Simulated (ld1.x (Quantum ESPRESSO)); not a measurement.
Am (Z = 95), TM: configuration errors across variants

americium, norm-conserving Troullier–Martins (Kleinman–Bylander form), made with ld1.x (Quantum ESPRESSO) 7.5 (LDA (PZ), scalar-relativistic). Core [Rn], reference 5f6 6d0 7s0 7p0 (charge +3). Waves: 7s (bound, empty): rc 2.70 bohr; 7p (bound, empty): rc 3.40 bohr; 6d (bound, empty): rc 2.90 bohr; 5f (bound): rc 1.65 bohr. Local part: all-electron potential smoothed inside 1.35 bohr (lloc = -2). Core correction: none.

All-electron excitation energies from the reference (eV): (1) 5f7 6d0 7s2 7p0 -41.720; (2) 5f7 6d0 7s1 7p0 -35.074; (3) 5f7 6d0 7s0 7p0 -22.935; (4) 5f6 6d1 7s1 7p0 -31.837; (5) 5f5 6d0 7s0 7p0 37.276; (6) 5f7 6d0.5 7s1.5 7p0 -40.353; (7) 5f7 6d0 7s0 7p2 -35.040; (8) 5f6 6d0 7s0 7p0 spin -4.675; (9) 5f7 6d0 7s2 7p0 spin -47.412.

Spin tests fill each open shell by Hund’s rule, majority spin first.

A true bound ghost makes a file unfit for plane-wave use even where its test errors are small: the radial tests pick states by their node count and pass the ghost by.

Errors AE − PS in meV (a dash: test not solved or not reliable):

```csv
change,(1),(2),(3),(4),(5),(6),(7),(8),(9),bound ghosts
base,+674,+107,-454,+839,-586,+551,+201,+10547,+11759,"s, p"
core correction a·sin(br)/r model core inside 0.70 bohr,-506,-605,-676,-95,-850,-630,-423,+292,-363,"s, p"
core correction a·sin(br)/r model core inside 0.78 bohr,-506,-605,-676,-95,-850,-630,-423,+310,-343,"s, p"
core correction a·sin(br)/r model core inside 0.98 bohr,-505,-604,-676,-94,-847,-630,-422,+586,-48,"s, p"
core correction a·sin(br)/r model core inside 1.10 bohr,-505,-603,-674,-94,-844,-629,-421,+995,+389,"s, p"
core correction a·sin(br)/r model core inside 1.32 bohr,-502,-601,-670,-94,-833,-627,-418,+1976,+1443,"s, p"
core correction a·sin(br)/r model core inside 1.64 bohr,-499,-596,-664,-93,-818,-624,-413,+3094,+2654,"s, p"
core correction a·sin(br)/r model core inside 1.86 bohr,-495,-591,-657,-93,-804,-620,-407,+3982,+3623,"s, p"
core correction a·sin(br)/r model core inside 1.96 bohr,-491,-586,-652,-92,-793,-615,-403,+4549,+4246,"s, p"
```

**Question.** Give the same row for: core correction a·sin(br)/r model core inside 1.46 bohr.

**Answer.** -501, -599, -668, -94, -827, -626, -416, +2488, +1995; bound ghosts: s, p.

Cost: 10 timed runs behind this took 3.3 s of wall time each, on one thread (processor not recorded).
